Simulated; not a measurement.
Cost and result up the ladder for Cr(C6H5OMe)(CO)3 (C10H8CrO4) (23 atoms). Charge 0, multiplicity 1. Geometry: PBE-D4/def2-SVP.

| atom | x (Å) | y (Å) | z (Å) |
| --- | --- | --- | --- |
| Cr1 | -0.257 | -0.453 | 0.913 |
| C2 | 0.383 | 0.074 | -1.196 |
| O3 | 1.591 | 0.391 | -1.705 |
| C4 | 2.052 | 1.733 | -1.594 |
| C5 | 0.095 | -1.324 | -1.106 |
| C6 | -1.158 | -1.755 | -0.596 |
| C7 | -2.143 | -0.814 | -0.179 |
| C8 | -1.818 | 0.568 | -0.206 |
| C9 | -0.568 | 1.027 | -0.722 |
| H10 | 3.074 | 1.741 | -2.013 |
| H11 | 2.092 | 2.055 | -0.532 |
| H12 | 1.417 | 2.436 | -2.176 |
| H13 | 0.870 | -2.037 | -1.413 |
| H14 | -1.359 | -2.832 | -0.507 |
| H15 | -3.098 | -1.155 | 0.242 |
| H16 | -2.535 | 1.305 | 0.183 |
| H17 | -0.342 | 2.099 | -0.718 |
| C18 | 1.482 | -0.110 | 1.360 |
| O19 | 2.597 | 0.129 | 1.620 |
| C20 | -0.227 | -1.915 | 2.009 |
| O21 | -0.216 | -2.855 | 2.704 |
| C22 | -0.788 | 0.531 | 2.357 |
| O23 | -1.141 | 1.163 | 3.276 |

The program on 4 threads of Arm Neoverse N1 on a shared host. Times are rough, and most runs start from the orbitals of an earlier one. No level here is sound enough to serve as a yardstick. Binding counts from free atoms at the same level (Cr septet, C triplet, O triplet, H doublet; other spins of the atoms weren't run), without zero-point energy or a counterpoise term.

The 6-31G sets use Cartesian d functions. B3LYP takes the VWN-RPA correlation.

Run but left out: HF/STO-3G, HF/6-31G (restricted singlet, unstable in another Hartree–Fock run and untested here); MP2/def2-SVP (restricted singlet, unstable towards broken spin symmetry).

```tsv
level	functions	binding energy per atom (eV)	remarks
PBE-D4/def2-SVP	267	5.36	restricted SCF unstable in HF
PBE0-D4/def2-SVP	267	5.10	restricted SCF unstable in HF
PBE0-D4/def2-TZVP (with forces)	527	5.02	restricted SCF unstable in HF
PBE-D4/def2-TZVP (with forces)	527	5.27	restricted SCF unstable in HF
B3LYP-D4/6-31G	171	4.84	restricted SCF unstable in HF
r2SCAN-D4/def2-TZVP	527	5.05	restricted SCF unstable in HF
```

Problem. Estimate how long each takes.

Solution. PBE-D4/def2-SVP 13 s; B3LYP-D4/6-31G 14 s; PBE0-D4/def2-SVP 25 s; PBE-D4/def2-TZVP (with forces) 34 s; r2SCAN-D4/def2-TZVP 51 s; PBE0-D4/def2-TZVP (with forces) 1.8 min. On shared hardware such times vary by a factor of up to 3.
